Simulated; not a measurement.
Values are calculated unless marked as measured or tabulated.
All-electron atom: At7+ in [Xe] 4f14 5d10.

Level of theory: scalar-relativistic Kohn-Sham, PBE, spin-polarised, spherical densities, finite nucleus; Fermi nuclear charge, rms radius 5.5391 fm (a radial shooting solver on a logarithmic mesh with Libxc functionals).

Energy parts (eV):
total: -621746.70
kinetic: 709820.09
electron-nucleus: -1550711.96
Hartree: 230257.81
exchange-correlation: -11112.64

Orbitals (lengths in bohr, moments of r in powers of bohr; <r^-3> diverges for s and p1/2):
orbital  occ.  eigenvalue (eV)      <r>  <r^-3>       <r^4>
1s          2        -95945.04  0.01529       -   2.954e-07
2s          2        -17466.81  0.06431       -  0.00004198
2p          6        -14875.08  0.05883   34170  0.00003569
3s          2        -4327.406   0.1659       -    0.001496
3p          6        -3591.679   0.1685    8038    0.001698
3d         10        -2873.875   0.1528   952.6    0.001304
4s          2        -1085.234   0.3633       -     0.03182
4p          6        -844.1229   0.3883    2019     0.04303
4d         10        -575.1314   0.4062   213.8     0.05642
4f         14        -280.8734   0.4173   45.07     0.08024
5s          2        -271.7409   0.7869       -      0.6791
5p          6        -201.8574   0.8891   414.0       1.138
5d         10        -123.2329    1.082   32.96       2.692

The highest occupied level is 5d at -123.23 eV. The density falls to 0.001 e/bohr^3 at r = 2.58 bohr. Summed over all electrons, <r^2> = 26.69 bohr^2, which gives a Langevin (diamagnetic) susceptibility term of -21.1 x 10^-6 cm^3/mol.

The calculation behind this took 0.34 s (wall time) on one thread (processor not recorded).
